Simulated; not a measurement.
The numbers below are computed, except where a source is named.
Correlation energies from several functionals, in hartree. Species: Rn [Rn]; Mg [Ne] 3s2; Lu2+ [Xe] 4f14 6s1; Tl3+ [Xe] 4f14 5d10. Level of theory: non-relativistic Kohn-Sham, LDA (Slater exchange, Perdew-Wang correlation), spin-polarised, spherical densities, point nucleus (a radial shooting solver on a logarithmic mesh with Libxc functionals). Every spin shell is full or empty, so the densities are truly spherical. Functionals are evaluated on that one density, not self-consistently.

\begin{tabular}{lrrrr}
functional & Rn & Mg & Lu2+ & Tl3+ \\ \hline
PW92 & -8.9914 & -0.88730 & -7.1391 & -8.3068 \\
PZ & -9.0017 & -0.88472 & -7.1427 & -8.3136 \\
Wigner & -4.6460 & -0.60485 & -3.7158 & -4.2509 \\
Chachiyo & -8.8946 & -0.87014 & -7.0587 & -8.2180 \\
LYP & -4.6689 & -0.46093 & -3.7346 & -4.3066 \\
PW91 & -5.7050 & -0.44786 & -4.4507 & -5.2492 \\
AM05 & -8.4808 & -0.79765 & -6.7099 & -7.8348 \\
OP (B88) & -4.5792 & -0.44371 & -3.6539 & -4.2395 \\
SCAN & -5.3474 & -0.41097 & -4.2023 & -4.9046 \\
r2SCAN & -5.3677 & -0.41411 & -4.2197 & -4.9183 \\
\end{tabular}

Timing: 4 timed runs behind this took 0.14 to 0.33 s of wall time each, on one thread (processor not recorded).
